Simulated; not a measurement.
Reactions of H₃NZn, SMILES `[NH2][ZnH]`.

Isolated molecules relaxed with PBE0-D4/def2-TZVP; ΔE leaves out vibrations. CBS: MP2 limit from def2 TZ/QZ plus the TZ coupled-cluster correction, frozen cores. This one scheme is used for every species, atoms too. Functionals use def2-TZVPP. B3LYP here is the variant with VWN-RPA as its local correlation; programs differ in this. Open shells (•) are unrestricted, without spin–orbit coupling. def2 core potentials past Kr. Bonds to Br, Ga, Sb, Zn are less sure, by a few kJ/mol each and by 10 to 20 or more in all where they break to atoms, as the def2 sets lack core-valence functions. Scalar relativity is left out up to krypton. One conformer a species, not always the lowest. Close contacts that the SMILES don't draw, and that count in the energies: Zn···N 2.18 Å in `NB([SiH3])[O][ZnH]`.

```csv
reaction,CCSD(T)/CBS(def2) (eV)
`[NH2][ZnH]` + `COB(N)[SiH3]` → `NB([SiH3])[O][ZnH]` + CH₃NH₂,-0.28
`[NH2][ZnH]` + `[NH2][Ga]([Br])[Br]` → `[NH2][Zn][NH2]` + `[Br][GaH][Br]`,0.30
`[NH2][ZnH]` + `CC1(F)C=N1` → `[CH3][Zn][NH2]` + `FC1C=N1`,-0.07
`[NH2][ZnH]` → 3 H• + N• + Zn (atom),?
`[NH2][ZnH]` + `CO[B](C)[AlH2]` → `C[O][Zn][NH2]` + `C[BH][AlH2]`,1.17
`[NH2][ZnH]` + `C[CH]1[CH2][SbH]1` → `[NH2][Zn][CH]1[CH2][SbH]1` + CH₄,?
`[NH2][ZnH]` + `[F][AlH][F]` → `[NH2][Zn][AlH][F]` + H–F,1.57
`[NH2][ZnH]` + `C=C(S)OC` → `C[O][ZnH]` + `C=C(N)S`,-0.19
`[NH2][ZnH]` + `[SH][GaH2]` → `[ZnH][S][GaH2]` + NH₃,?
`[NH2][ZnH]` + `O[SiH2][SiH2]S` → `O[SiH2][SiH2][ZnH]` + `NS`,1.63
```

Q: Fill in the missing values. (Estimate.)

A: the program gave: `[NH2][ZnH]` → 3 H• + N• + Zn (atom): +12.78 eV; `[NH2][ZnH]` + `C[CH]1[CH2][SbH]1` → `[NH2][Zn][CH]1[CH2][SbH]1` + CH₄: -0.54 eV; `[NH2][ZnH]` + `[SH][GaH2]` → `[ZnH][S][GaH2]` + NH₃: -0.96 eV.

Largest T1 diagnostic: 0.017, for Zn (atom).

Wall times of runs on species here (2 to 13 atoms): PBE0-D4/def2-TZVPP single point (28 runs), 0.15 to 7 s each on 2 to 4 threads, plus one NVIDIA H100 GPU for one of the runs; PBE0-D4/def2-TZVP vibrational analysis (25 runs), 1.2 s to 3.6 min each on 2 to 4 threads, plus one NVIDIA H100 GPU for one of the runs. They ran on various AMD EPYC, Arm Neoverse and Intel Xeon processors (where recorded). Some hosts and some GPUs were shared, and the program was a development build.
